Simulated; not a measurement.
# F⁻ ··· CH$_{2}$F$_{2}$

The pair of F⁻ (SMILES [F-], atom 1) and CH$_{2}$F$_{2}$ (SMILES FCF, atoms 2–6), both closed shells, in one local arrangement (a lower one may exist), relaxed at PBE0-D4/def2-TZVPD:

```csv
atom,x (Å),y (Å),z (Å)
F1,-1.2268,0.1483,-1.9837
F2,0.4490,1.1516,0.9678
C3,0.1674,-0.0522,0.3544
F4,1.3738,-0.7152,0.2564
H5,-0.4457,-0.6254,1.0616
H6,-0.3175,0.0929,-0.6566
```

Basis: def2-TZVPPD, with def2-QZVPPD for the basis limit; cores frozen in the correlated methods. B3LYP uses VWN-RPA correlation. Extrapolation: Hartree–Fock as exp(−7.88 √X), correlation as X^−2.97. Interaction energies count from these two fragments, frozen as in the pair, with the counterpoise correction; negative means bound.

Problem. What is the interaction energy by CCSD(T) at an estimated basis limit (MP2 extrapolated from triple and quadruple zeta, plus CCSD(T) − MP2 in triple zeta)? (An estimate is asked for; the value comes from the calculation.)

Solution. Computed: -91.4 kJ/mol. Hartree–Fock alone gives -85.4 kJ/mol at the basis limit. It counts from the two fragments frozen as in the pair.

The same quantity by other methods in triple zeta, and each one's difference from that estimate:
| method | E_int (kJ/mol) | difference |
| --- | --- | --- |
| PBE-D4 | -90.1 | 1.3 |
| revPBE-D4 | -83.3 | 8.1 |
| BLYP-D4 | -85.3 | 6.1 |
| r2SCAN-D4 | -92.5 | -1.1 |
| B97M-V | -88.7 | 2.7 |
| PBE0-D4 | -94.4 | -3.1 |
| B3LYP-D4 | -91.3 | 0.1 |
| HSE06-D4 | -94.4 | -3.0 |
| wB97X-V | -90.2 | 1.2 |
| wB97M-V | -91.0 | 0.4 |
| B2PLYP | -87.6 | 3.8 |
| HF | -85.1 | 6.3 |
| MP2 | -84.9 | 6.5 |
| CCSD | -86.7 | 4.6 |
| CCSD(T) | -86.8 | 4.6 |
Differences are method less estimate.

Problem. Which atoms make the shortest contact between the fragments?

Solution. F1 and H6, 1.61 Å apart.

Energy to bend the free fragments (PBE0-D4 minima) into their shapes in the pair, CCSD(T)/def2-TZVPPD: CH$_{2}$F$_{2}$ 8.2 kJ/mol. This must be added to the interaction energy to get the binding energy from relaxed fragments.

Basis-set superposition shift (counterpoise-corrected less uncorrected): CCSD(T) 4.0; MP2 3.9; HF 0.2; PBE0-D4 0.3; wB97M-V 0.2 kJ/mol.

The T1 diagnostic stays at or below 0.023.

For scale, one of the runs: CCSD(T)/def2-TZVPPD, 191 basis functions, launched by `dft run in.yaml --threads 4 --pin off --events-out ev --progress --plain --max-ram 9574MiB`. The run took 44 s on 4 CPU threads of an Arm Neoverse V1 (shared host), with 2.4 GiB of host memory at its peak.
